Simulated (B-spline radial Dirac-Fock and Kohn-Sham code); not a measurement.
Fr⁷⁴⁺: scattering cross sections and density moments

System: francium as Fr⁷⁴⁺, [Ne] 3s2 3p1.

Level of theory: Dirac-Fock densities; a radial B-spline solver.

| Item | Value |
| --- | --- |
| Sum of ⟨r⟩ | 0.9279 bohr |
| Sum of ⟨r²⟩ | 0.1078 bohr² |
| Sum of ⟨1/r⟩ | 454.00 per bohr |
| Langevin diamagnetic susceptibility | -0.0854 × 10⁻⁶ cm³/mol |
| Lamb shielding (α²/3)Σ⟨1/r⟩ | 8059 ppm |

Coherent scattering is the Thomson cross section weighted by f₀², without anomalous dispersion; incoherent scattering is Klein-Nishina weighted by S. The Lamb formula is the non-relativistic shielding expression. Electron correlation is left out. A dash stands where the photon energy is too low for the impulse approximation behind that column.

| hν (keV) | coherent (b) | incoherent (b) | incoherent per electron (b) |
| --- | --- | --- | --- |
| 2 | 112.2 | – | – |
| 5 | 111.3 | – | – |
| 8.0478 | 109.6 | – | – |
| 10 | 108.1 | – | – |
| 17.4793 | 100.4 | – | – |
| 20 | 97.19 | – | – |
| 100 | 28.86 | 3.238 | 0.249 |
| 500 | 2.229 | 3.333 | 0.256 |

Incoherent scattering overtakes coherent scattering between 100 and 500 keV.

Values without a named source are computed, but for edge energies of neutral atoms, which are taken from tables.
